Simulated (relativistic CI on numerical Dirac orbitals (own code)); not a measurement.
Electric-dipole lines of No XCIX

These numbers are calculated, not measured: Dirac-Coulomb-Breit CI, separate exchange-only KLI orbitals for each configuration, model QED, unscaled Slater integrals (own radial code, finite nucleus).

CI space (outside the closed core 1s2): 2s², 2s2p, 2p², 2p3s, 2p3p, 2s3s, 2s3p, 2s3d, 2s4s, 2s4p, 2s4d, 2s4f, 3s², 3s3p, 3p². Levels of other configurations are missing.

| λ vac (Å) | Lower | Upper | A (s⁻¹) | gf | Branching (%) |
| --- | --- | --- | --- | --- | --- |
| 0.4712 | 2s2p ³P°2 [5] | 2s4d ³D3 [39] | 2.05e+15 | 4.78e-01 | 75.3 |
| 0.4726 | 2s2p ³P°0 [2] | 2s3d ³D1 [21] | 4.42e+15 | 4.44e-01 | 58.7 |
| 0.4733 | 2s2p ³P°1 [3] | 2s3d ³D2 [22] | 6.76e+15 | 1.13e+00 | 85.3 |
| 0.5052 | 2s2p ³P°2 [5] | 2p3p ³P1 [30] | 2.97e+15 | 3.41e-01 | 76.6 |
| 0.5053 | 2s2p ³P°2 [5] | 2p3p ³D2 [29] | 1.77e+15 | 3.39e-01 | 46.1 |
| 0.5075 | 2s² ¹S0 [1] | 2s3p ³P°1 [13] | 2.31e+15 | 2.67e-01 | 97.7 |
| 0.5084 | 2s2p ³P°1 [3] | 2p3p ³D1 [17] | 2.38e+15 | 2.76e-01 | 65.0 |
| 0.6276 | 2s2p ³P°2 [5] | 2s3d ³D3 [25] | 6.22e+15 | 2.57e+00 | 99.9 |
| 0.6314 | 2s2p ¹P°1 [6] | 2s3d ¹D2 [26] | 5.55e+15 | 1.66e+00 | 88.4 |
| 1.3869 | 2s3p ³P°1 [13] | 2s4d ³D2 [38] | 4.47e+14 | 6.45e-01 | 13.1 |
| 1.6663 | 2s2p ³P°2 [5] | 2p² ³P2 [9] | 3.00e+14 | 6.24e-01 | 51.1 |
| 1.6743 | 2s2p ³P°0 [2] | 2p² ³P1 [7] | 1.98e+14 | 2.50e-01 | 66.3 |
| 1.6752 | 2s² ¹S0 [1] | 2s2p ¹P°1 [6] | 3.91e+14 | 4.93e-01 | 98.6 |
| 1.6785 | 2s3s ³S1 [11] | 2p3s ³P°2 [27] | 2.90e+14 | 6.12e-01 | 21.7 |
| 1.6806 | 2s2p ³P°1 [3] | 2p² ¹D2 [8] | 2.89e+14 | 6.12e-01 | 100.0 |
| 1.6831 | 2s3p ³P°1 [13] | 2p3p ³D2 [29] | 2.92e+14 | 6.19e-01 | 7.6 |
| 1.6884 | 2s3p ³P°2 [19] | 2p3p ³D3 [45] | 2.90e+14 | 8.68e-01 | 17.0 |
| 1.6992 | 2s2p ¹P°1 [6] | 2p² ³P2 [9] | 2.84e+14 | 6.14e-01 | 48.4 |
| 1.7532 | 2s3p ³P°2 [19] | 2s4d ³D3 [39] | 6.62e+14 | 2.14e+00 | 24.3 |
| 1.7540 | 2s3p ¹P°1 [20] | 2s4d ¹D2 [40] | 5.90e+14 | 1.36e+00 | 21.2 |
| 1.7616 | 2s3d ³D1 [21] | 2s4f ³F°2 [42] | 1.19e+15 | 2.76e+00 | 80.6 |
| 1.7628 | 2s3d ³D2 [22] | 2s4f ³F°3 [41] | 1.31e+15 | 4.28e+00 | 89.3 |
| 1.8616 | 2s3d ³D3 [25] | 2s4f ³F°4 [43] | 1.32e+15 | 6.18e+00 | 95.7 |
| 1.8678 | 2s3d ¹D2 [26] | 2s4f ¹F°3 [44] | 1.25e+15 | 4.56e+00 | 90.5 |
| 5.6343 | 2s3s ³S1 [11] | 2s3p ³P°2 [19] | 4.84e+13 | 1.15e+00 | 64.2 |
| 5.7009 | 2p3s ³P°1 [16] | 2p3p ³D2 [23] | 4.56e+13 | 1.11e+00 | 3.6 |
| 5.7473 | 2p3s ³P°2 [27] | 2p3p ³D3 [45] | 4.61e+13 | 1.60e+00 | 2.7 |
| 5.8578 | 2s3p ³P°1 [13] | 2s3d ³D2 [22] | 2.96e+13 | 7.62e-01 | 0.4 |
| 13.666 | 2s4s ³S1 [31] | 2s4p ³P°2 [35] | 1.17e+13 | 1.64e+00 | 5.7 |
| 14.164 | 2s4p ³P°1 [33] | 2s4d ³D2 [38] | 9.18e+12 | 1.38e+00 | 0.3 |

Terms are leading LS components. Brackets give the number of a level in order of energy, since labels repeat. The list gives strong lines, with weight on those to low levels, without lines whose two gauges differ by over a factor of 2.5, among the lowest 48 of 58 levels, so that lines to higher ones, which can be the strongest, are missing. Levels whose partners in the same complex of configurations lie outside the list can be far off, and so can their lines. Rates are taken at the computed energies, electric ones in the length gauge.

At this charge energies of transitions that change n are usually good to better than 1 %, and those within a shell (Δn = 0) to a few per cent.

From the table, what is the radiative lifetime of 2s4d ³D3?

The listed rates from this level add up to about 2.71e+15 s⁻¹, 100 % of its decay; with all channels τ = 3.67e-16 s.

LS names give the leading component of a level, which can be under half, so a name can repeat, a term be missing and a line seem to break the LS rules.

The calculation behind this took 1.6 s on one thread (processor not recorded).
